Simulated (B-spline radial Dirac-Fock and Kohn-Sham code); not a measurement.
## Relativistic shifts of the levels of Fr²²⁺

System: the Fr²²⁺ ion, configuration [Kr] 4d10 4f14 5s2 5p3.

Both columns are ΔSCF binding energies of the configuration average from an atomic code on a B-spline grid: non-relativistic Hartree-Fock with a point nucleus, and Dirac-Fock with a finite nucleus and the Coulomb interaction alone, averaged over the two j levels with weights 2j+1.

| shell | Hartree-Fock (eV) | Dirac-Fock (eV) | shift (eV) | shift (%) |
| --- | --- | --- | --- | --- |
| 1s | 90502.9 | 102290.1 | +11787.26 | +13.02 |
| 2s | 16052.0 | 19274.7 | +3222.71 | +20.08 |
| 2p | 15491.1 | 16596.1 | +1105.01 | +7.13 |
| 3s | 4385.6 | 5211.1 | +825.48 | +18.82 |
| 3p | 4115.5 | 4433.6 | +318.13 | +7.73 |
| 3d | 3617.4 | 3596.6 | -20.82 | -0.58 |
| 4s | 1460.6 | 1684.0 | +223.43 | +15.30 |
| 4d | 1109.4 | 1104.7 | -4.66 | -0.42 |
| 4f | 797.7 | 774.4 | -23.30 | -2.92 |
| 5s | 640.1 | 703.6 | +63.41 | +9.91 |
| 5p | 591.3 | 614.7 | +23.38 | +3.95 |

Relativity binds 1s, 2s, 2p, 3s, 3p, 4s, 5s, 5p more strongly, among those listed most of all 2s in relative terms, and 3d, 4d, 4f more weakly, because the contracted s and p shells screen the nucleus better.

Values without a named source are computed, but for edge energies of neutral atoms, which are taken from tables.
